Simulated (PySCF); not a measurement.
Isomers of CH6B2O. All species are isolated molecules in the gas phase. One relaxed conformer stands for each flexible species; it need not be the lowest. Strings in code marks are SMILES.

These are PBE-D3(BJ)/def2-TZVP // B3LYP-D3(BJ)/def2-TZVP (PySCF) values and carry that method's errors. Delta-SCF ions had no search for a lower state. Excitations are Tamm–Dancoff values on a coarser integration grid. The basis has no diffuse functions, so Rydberg states are missing or too high.

```json
[
 {"species": "`BBOC`", "S1–T1 gap (TDA) (eV)": "0.79", "S1 oscillator strength": "0.014", "vertical ionisation energy (Delta-SCF) (eV)": "9.74", "HOMO (eV)": "-6.36", "HOMO–LUMO gap (eV)": "3.47"},
 {"species": "`C(B)OB`", "S1–T1 gap (TDA) (eV)": "0.07", "S1 oscillator strength": "0.001", "vertical ionisation energy (Delta-SCF) (eV)": "10.40", "HOMO (eV)": "-7.09", "HOMO–LUMO gap (eV)": "4.32"},
 {"species": "`BOBC`", "S1–T1 gap (TDA) (eV)": "0.55", "S1 oscillator strength": "0.000", "vertical ionisation energy (Delta-SCF) (eV)": "–", "HOMO (eV)": "-7.23", "HOMO–LUMO gap (eV)": "5.60"},
 {"species": "`BB(O)C`", "S1–T1 gap (TDA) (eV)": "0.74", "S1 oscillator strength": "0.013", "vertical ionisation energy (Delta-SCF) (eV)": "9.76", "HOMO (eV)": "-6.44", "HOMO–LUMO gap (eV)": "3.77"}
]
```
